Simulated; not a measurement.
Worked example: the step energy

An elementary step of CH5NOSi, singlet (CH₅NOSi ([NH2][C]([O])[SiH3]) → CH₅NOSi ([NH][C]([OH])[SiH3]); H–N broken or loosened, H–O formed or tightened). “Start” and “end” are the PBE0-D4/def2-TZVP structures reached by relaxing down either side of its saddle point, with the molecules still in contact.

Program: an electronic-structure code. Basis: def2-TZVPP and def2-QZVPP. Cores are frozen in the correlated methods.

Energies in eV:

| quantity | end | start |
| --- | --- | --- |
| Hartree–Fock, triple zeta (X = 3) | -12492.53964 | -12493.00060 |
| Hartree–Fock, quadruple zeta (X = 4) | -12493.00261 | -12493.46349 |
| MP2 correlation, X = 3 | -19.75960 | -19.71852 |
| MP2 correlation, X = 4 | -21.21442 | -21.17879 |
| CCSD(T) correlation, X = 3 | -21.45405 | -21.37662 |

(1) Work out the step energy at the basis limit: extrapolate Hartree–Fock as E(X) = E∞ + A exp(−7.88 √X) and the MP2 correlation as E(X) = E∞ + B X^−2.97 (the exponents that Neese and Valeev fitted for def2-TZVPP and QZVPP), then add CCSD(T) − MP2 in triple zeta.

The T1 diagnostic stays at or below 0.020.

Results:

(1) Each step is linear, so take the differences first (end − start): Hartree–Fock 0.46096 (X = 3) and 0.46088 (X = 4); MP2 correlation -0.04108 and -0.03563; CCSD(T) correlation -0.07743.
Two points give E∞ = E(4) + w [E(4) − E(3)], with w = 1/(exp(7.88 (2 − √3)) − 1) = 0.1377 for Hartree–Fock and w = 1/((4/3)^2.97 − 1) = 0.7407 for the correlation.
Hartree–Fock: 0.46088 + 0.1377 × (-0.00008) = 0.4609 eV.
MP2 correlation: -0.03563 + 0.7407 × 0.00545 = -0.0316 eV.
CCSD(T) − MP2: -0.07743 − (-0.04108) = -0.0364 eV.
Sum: 0.4609 + (-0.0316) + (-0.0364) = 0.3929 eV, or 9.06 kcal/mol. Plain CCSD(T) in triple zeta gives 0.3835 eV, so the larger basis shifts the result by 0.0094 eV.

Labels in which every atom is bracketed show which atoms are joined, not bond orders.

For scale, one of the runs: CCSD(T)/def2-TZVPP, 205 basis functions, launched by `dft run in.yaml --threads 4 --pin off --events-out ev --progress --plain --max-ram 9574MiB`. Time: 38 s of wall clock on 4 CPU threads of an Arm Neoverse V2; the host was shared. Peak host memory: 2.7 GiB.
